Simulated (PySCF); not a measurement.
NICS in isomers of C8H9N.

NICS = −σ at a ghost point: NICS(0) at the centroid of the ring atoms, NICS(1) 1 Å to either side along the normal of their mean plane, zz for the tensor component along that normal. Level: GIAO PBE0/pcSseg-1 (PySCF, non-relativistic, gas phase) on the GFN2-xTB geometries, one conformer each. Atom numbers follow the mapped SMILES.

**Question.** Order these rings by mean NICS(1)zz, lowest (most negative) first (ppm).
A. ring C7–C8–C9 in `[CH3:1][C@@H:2]1[C:3]([C:4]#[N:5])=[C:6]1[CH:7]1[CH2:8][CH2:9]1`
B. ring C5–C6–C7–C8–C9 in `[CH2:1]=[N:2][C@@H:3]1[CH2:4][C:5]12[CH:6]=[CH:7][CH:8]=[CH:9]2`
C. ring C4–C5–C6–C7–C8–C9 in `[CH3:1]/[N:2]=[CH:3]/[c:4]1[cH:5][cH:6][cH:7][cH:8][cH:9]1`
D. ring C3–C4–C5–N6–C7–C9 in `[CH2:1]=[CH:2][c:3]1[cH:4][cH:5][n:6][c:7]([CH3:8])[cH:9]1`
E. ring C6–C7–C8–C9 in `[CH3:1]/[N:2]=[CH:3]\[C:4]1=[CH:5][C@@H:6]2[CH:7]=[CH:8][C@H:9]12`
F. ring C4–C5–C6–C7–C8–N9 in `[CH2:1]=[C:2]([CH3:3])[c:4]1[cH:5][cH:6][cH:7][cH:8][n:9]1`

**Answer.** C (-27.6), F (-26.5), D (-25.3), A (-23.0), B (-11.4), E (-2.0).

```tsv
SMILES	ring	NICS(0)	NICS(1)	NICS(1)zz	HOMA	rms pucker (Å)	ring atoms with four or more neighbours
C/N=C/c1ccccc1	6-membered carbocycle; formal bonds all aromatic	-7.8	-11.0	-27.6	0.99	0.00	0
C=C(C)c1ccccn1	6-membered ring with N; formal bonds all aromatic	-6.6	-10.7	-26.5	0.99	0.00	0
C=Cc1ccnc(C)c1	6-membered ring with N; formal bonds all aromatic	-6.5	-10.5	-25.3	0.99	0.00	0
C[C@@H]1C(C#N)=C1C1CC1	3-membered carbocycle; formal bonds all single	-43.2	-7.3	-23.0	–	0.00	3
C=N[C@@H]1CC12C=CC=C2	5-membered carbocycle; formal bonds 2 double, 3 single	-2.9	-5.3	-11.4	–	0.00	1
C/N=C\C1=C[C@@H]2C=C[C@H]12	4-membered carbocycle; formal bonds 1 double, 3 single	-0.8	-2.1	-2.0	–	0.00	2
```

NICS(0) gives another order. The isotropic NICS(1) gives the same order. HOMA uses Krygowski's 1993 parameters; it is left out where a ring has a four-coordinate atom, a triple bond, no multiple bond or a kind of bond without parameters. NICS(1) and NICS(1)zz are means over the two faces.

Time and hardware: 6 timed runs behind this (PBE0/pcSseg-1 NMR shielding; inputs of 18 atoms) took 23 s to 1.9 min of wall time each (median 31 s), on one thread of Arm Neoverse V2 or Intel Xeon at 2.5 GHz (where recorded). Some machines were shared with other jobs, which can slow a run.
